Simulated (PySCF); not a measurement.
Geometry (Å), atoms numbered from 1 in this order:
```xyz
22

Mo   -0.0173    0.0008   -1.6853
N    -0.0038   -0.0045    0.6004
C     0.7802   -0.8500    1.2855
C     0.8206   -0.8864    2.6739
C     0.0147   -0.0101    3.3950
C    -0.8009    0.8691    2.6883
C    -0.7786    0.8380    1.2995
H     1.4000   -1.5243    0.6906
H     1.4802   -1.5972    3.1742
H     0.0217   -0.0125    4.4873
H    -1.4535    1.5783    3.2000
H    -1.4068    1.5141    0.7156
C    -0.0297    0.0034   -3.6648
O    -0.0373    0.0047   -4.8160
C     2.0243    0.0243   -1.7330
O     3.1683    0.0391   -1.7950
C    -2.0590   -0.0150   -1.7003
O    -3.2040   -0.0188   -1.7459
C    -0.0272    2.0416   -1.7284
O    -0.0405    3.1858   -1.7919
C    -0.0114   -2.0405   -1.7239
O    -0.0040   -3.1850   -1.7830
```

Geometry: PBE0-D3(BJ)/def2-SVP; GIAO absolute shieldings from PySCF 2.14.0 with density-fitted response routines, gas phase, scalar relativity only through the core potential, averaged over equivalent atoms.

At PBE0/pcSseg-1 (def2-TZVP on Mo) (337 basis functions):
| atoms | σ (ppm) |
| --- | --- |
| N2 | -34.1 |
| C13 | -41.9 |
| C15/C17/C19/C21 | -32.0 |
| C3/C7 | 23.4 |
| C5 | 41.5 |
| C4/C6 | 54.8 |
| H8/H12 | 22.47 |
| H10 | 23.52 |
| H9/H11 | 24.01 |
| O14 | -96.8 |
| O16/O18/O20/O22 | -81.7 |

Q: What do these become at wB97X-D/pcSseg-1 (def2-TZVP on Mo)?

A: 
```csv
atoms,σ at wB97X-D/pcSseg-1 (def2-TZVP on Mo),change
N2,-33.3,+0.8
C13,-44.2,-2.3
C15/C17/C19/C21,-34.4,-2.4
C3/C7,22.0,-1.4
C5,39.4,-2.1
C4/C6,54.1,-0.7
H8/H12,22.57,+0.10
H10,23.56,+0.04
H9/H11,24.08,+0.07
O14,-96.9,-0.1
O16/O18/O20/O22,-84.1,-2.4
```

The largest change is at O16/O18/O20/O22 (oxygen bonded to C). Cost: 337 basis functions. The order of the carbon signals is the same at both levels.

Mo is described by an effective core potential, so it has no shielding of its own here; spin–orbit effects on the atoms bonded to it, which can be large, are absent, and the values of these neighbours are rough.

Wall times with 22 atoms in the input: PBE0/pcSseg-1 Mo:def2-TZVP NMR shielding, 1.9 min; wB97X-D/pcSseg-1 Mo:def2-TZVP NMR shielding, 2 min. They ran on 2 threads of Intel Xeon Platinum 8488C. This isn't a like-for-like benchmark. The hosts were shared, so the times are rough.
